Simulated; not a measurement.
Ideal-gas functions of `[SiH3][B]1[AlH][B]1Cl` at 500 K and 1 bar, from a frequency run at PBE0-D4/def2-TZVP.

Molar mass 116.18 g/mol, point group Cs (symmetry number 1), electronic degeneracy 1, moments of inertia 72.174, 460.903, 527.161 u Å². Harmonic wavenumbers (cm⁻¹, unscaled): 51, 126, 280, 287, 339, 357, 377, 381, 473, 556, 596, 713, 831, 844, 958, 1083, 1530, 1815, 1963, 2217, 2218.

Use S(trans) = R[1.5 ln M + 2.5 ln T − 1.1517]; rotational temperatures θ = 24.2544 K / I; S(rot) = R[ln(√π/σ · √(T³/θAθBθC)) + 1.5]; for each mode x = 1.438777 ν̃/T, S = R[x/(eˣ − 1) − ln(1 − e⁻ˣ)] and H = RT x/(eˣ − 1); 1 cm⁻¹ = 0.0119627 kJ/mol; R = 8.31446 J/(mol·K).

Task: By hand: the entropy, in J/(mol·K).

Result: Translation 178.9. Rotation: θ = 0.3361, 0.0526, 0.046 K, giving 124.3. Vibration, mode by mode: 24.28, 16.80, 10.33, 10.14, 8.84, 8.45, 8.03, 7.95, 6.36, 5.24, 4.78, 3.66, 2.80, 2.72, 2.10, 1.58, 0.56, 0.28, 0.20, 0.10, 0.10, in all 125.3. Electronic 0.0. Sum 428.5 J/(mol·K).

Task: By hand: H − E and G − E in kJ/mol, counted from the electronic energy.

Result: Zero-point energy ½ × 17995 × 0.0119627 = 107.6; thermal vibration 32.4; translation, rotation and pV give 4 RT = 16.6. H − E = 156.6 kJ/mol, and G − E = 156.6 − 500 × 428.5/1000 = -57.7 kJ/mol.

Vibration gives 29 % of the entropy, 41.1 J/(mol·K) of it from the modes under 150 cm⁻¹: soft modes count most, and the harmonic formula is weakest for them.

Wall-clock times of runs on this molecule (9 atoms): PBE0-D4/def2-TZVP relaxation, 50 s; PBE0-D4/def2-TZVP vibrational analysis, 4.2 min. They ran on 2 threads of Arm Neoverse V1. The hosts were shared, and the program was a development build.
